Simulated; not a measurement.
PBE against CAM-B3LYP for InCl2, multiplicity 2. Each level is taken at its own relaxed geometries (where no basis is named, def2-TZVP with def2 ECPs; DFT functionals carry a dispersion term only where D3 is named).

The structure compared is the lowest at CAM-B3LYP among those that both levels reach and that pass the checks made (modes over 15 cm⁻¹, clear bonding, no singlet with degenerate open orbitals and, where defined, T1 under 0.022 for singlets or 0.03 for open shells and <S²> within 0.1 of the pure value). Its geometry at CAM-B3LYP:

```xyz
3

In     0.5333    -0.0277     0.5820
Cl     1.2192     0.3666    -1.6357
Cl    -1.7524    -0.3389     1.0537
```
Charge 0, spin multiplicity 2.

```
quantity                                 PBE  CAM-B3LYP  PBE − CAM-B3LYP
-------------------------------------  -----  ---------  ---------------
mean Cl–In bond (Å)                    2.387      2.355           +0.032
highest mode (cm⁻¹)                      325        351              -25
harmonic zero-point energy (kcal/mol)   0.99       1.08            -0.09
```

The ab initio and DFT runs are unrestricted. Only some starts were tried; other isomers or loose complexes may lie lower. Modes are matched by rank, not by symmetry. 

CAM-B3LYP is itself an approximate functional, so these are differences between two approximations. Differences are taken before rounding.
Like structures have the same bonds, angles within 12° and torsions within 30°; open shells and d-metal species must also agree within 0.045 Å and 12 % in the top mode, and such a diatomic may not be both longer by over 0.015 Å and stiffer by over 3 % at one level, to screen out the grossest mismatches of electronic state.
Spin–orbit coupling is left out, which matters for heavy atoms.
Bonds are judged by distance (1.2 times the sum of covalent radii, 1.32 for bridging hydrogen, 1.5 where pieces are held stiffly; atoms across a flat four-ring of two O, N, S or halogen bridges, and doubly bridged s-block atoms, are not joined).
